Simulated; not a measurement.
A set of 12 reactions (group exchange), with CCSD(T)/CBS values in kJ/mol:

```json
{"reaction": "`BB[SiH2]F` + `C=O` → `O=CB[SiH2]F` + BH₃", "ΔE": "15.4"}
{"reaction": "`CC(O)(F)C=O` + `[NH2][GaH][CH2]F` → `[CH3][Ga]([NH2])[CH2]F` + `O=CC(O)F`", "ΔE": "-9.8"}
{"reaction": "`CCB(N)S` + `[SiH3][SiH3]` → `NB(S)[SiH2][SiH3]` + `CC`", "ΔE": "7.4"}
{"reaction": "`CN[SiH2][SiH2]N` + `C[SiH2]N` → `C[SiH](N)[SiH2]N` + `CN[SiH3]`", "ΔE": "-0.1"}
{"reaction": "`C=C=[N][SbH2]` + `CCC` → `CC[CH2][SbH2]` + `C=C=N`", "ΔE": "29.2"}
{"reaction": "`C[CH2][In]([F])[SH]` + `CC` → `C[CH2][In]([F])[CH2]C` + H₂S", "ΔE": "113.9"}
{"reaction": "`[CH3][In]([OH])[OH]` + `CN=C(O)O` → `[OH][In]([OH])[OH]` + `C/N=C(\\C)O`", "ΔE": "-38.7"}
{"reaction": "`CBB(C)F` + `C=C` → `C=CBB(C)F` + CH₄", "ΔE": "-26.8"}
{"reaction": "`[CH3][GeH]([F])[CH]=O` + `OCO` → `[CH3][GeH2][F]` + `O=COCO`", "ΔE": "-62.5"}
{"reaction": "`[SiH3]BCBr` + `B1C[SiH2]C1` → `[SiH3][SiH]1CBC1` + `BCBr`", "ΔE": "-14.5"}
{"reaction": "`NC([SiH3])[AsH2]` + `C=O` → `NC([AsH2])C=O` + SiH₄", "ΔE": "-14.5"}
{"reaction": "`OB1CC1` + `CC` → `CCB1CC1` + H₂O", "ΔE": "120.5"}
```

Isolated molecules relaxed with PBE0-D4/def2-TZVP; ΔE leaves out vibrations. CCSD(T)/CBS is the MP2 limit (def2-TZVPP, def2-QZVPP) plus CCSD(T) − MP2 in def2-TZVPP, frozen cores. This one scheme is used for every species. Functionals use def2-TZVPP. B3LYP here is the variant with VWN-RPA as its local correlation; programs differ in this. Elements past krypton have def2 core potentials. For As, Br, Ga, Ge, In, Sb outer-core shells are correlated without core-valence functions, which leaves a few kJ/mol of doubt a bond. Scalar relativity is left out up to krypton. One conformer a species, not always the lowest. Close contacts that the SMILES don't draw, and that count in the energies: B···O 1.95 Å in `O=CB[SiH2]F`; Br···B 2.29 Å in `[SiH3]BCBr`; Br···B 2.32 Å in `BCBr`.

Task: Give the mean, mean absolute and largest difference (level minus CCSD(T)/CBS, kJ/mol) for: PBE-D4, r2SCAN-D4, PBE0-D4, ωB97X-V, ωB97M-V, r2SCAN, B3LYP, MP2/def2-TZVPP, SCS-MP2/def2-TZVPP, CCSD/def2-TZVPP, HF/def2-QZVPP, MP2/def2-QZVPP, HF/CBS(def2), CCSD/CBS(def2). (Estimate.)

Result: The calculation gave: 
```json
{"level": "PBE-D4", "mean": "-0.4", "mean absolute": "4.7", "largest": "11.8"}
{"level": "r2SCAN-D4", "mean": "0.6", "mean absolute": "6.1", "largest": "-14.1"}
{"level": "PBE0-D4", "mean": "1.1", "mean absolute": "5.1", "largest": "15.7"}
{"level": "ωB97X-V", "mean": "1.6", "mean absolute": "4.3", "largest": "-9.8"}
{"level": "ωB97M-V", "mean": "2.1", "mean absolute": "3.8", "largest": "10.3"}
{"level": "r2SCAN", "mean": "1.0", "mean absolute": "6.3", "largest": "-14.2"}
{"level": "B3LYP", "mean": "3.2", "mean absolute": "6.1", "largest": "16.2"}
{"level": "MP2/def2-TZVPP", "mean": "-0.8", "mean absolute": "3.1", "largest": "-8.8"}
{"level": "SCS-MP2/def2-TZVPP", "mean": "0.5", "mean absolute": "2.8", "largest": "7.4"}
{"level": "CCSD/def2-TZVPP", "mean": "1.8", "mean absolute": "2.4", "largest": "6.9"}
{"level": "HF/def2-QZVPP", "mean": "7.4", "mean absolute": "10.5", "largest": "24.1"}
{"level": "MP2/def2-QZVPP", "mean": "-0.9", "mean absolute": "2.1", "largest": "-8.2"}
{"level": "HF/CBS(def2)", "mean": "7.4", "mean absolute": "10.5", "largest": "24.0"}
{"level": "CCSD/CBS(def2)", "mean": "1.5", "mean absolute": "1.5", "largest": "6.6"}
```

The largest T1 diagnostic in the set is 0.019, for `O=CB[SiH2]F` (customary mark 0.02).

CCSD(T)/CBS is a level of theory with its own doubt, and the functionals carry their triple-zeta basis error, so these figures describe this set and don't rank the functionals.

Wall-clock times of runs on species here (3 to 16 atoms): PBE-D4/def2-TZVPP single point (45 runs), 0.2 to 12 s each on 2 to 4 threads, plus one NVIDIA H100 GPU for 3 of the runs; r2SCAN-D4/def2-TZVPP single point (45 runs), 0.45 to 14 s each on 2 to 4 threads, plus one NVIDIA H100 GPU for 3 of the runs; B97M-V/def2-TZVPP single point (30 runs), 0.55 to 19 s each on 2 to 4 threads, plus one NVIDIA H100 GPU for one of the runs; wB97M-V/def2-TZVPP single point (45 runs), 0.55 to 25 s each on 2 to 4 threads, plus one NVIDIA H100 GPU for 3 of the runs; PBE0-D4/def2-TZVP relaxation (45 runs), 0.6 s to 4.1 min each on 2 to 4 threads, plus one NVIDIA H100 GPU for 3 of the runs; PBE0-D4/def2-TZVP vibrational analysis (30 runs), 0.8 s to 6.2 min each on 2 to 4 threads, plus one NVIDIA H100 GPU for one of the runs. They ran on various AMD EPYC, Arm Neoverse and Intel Xeon processors (where recorded). Some hosts and some GPUs were shared, and the program was a development build.
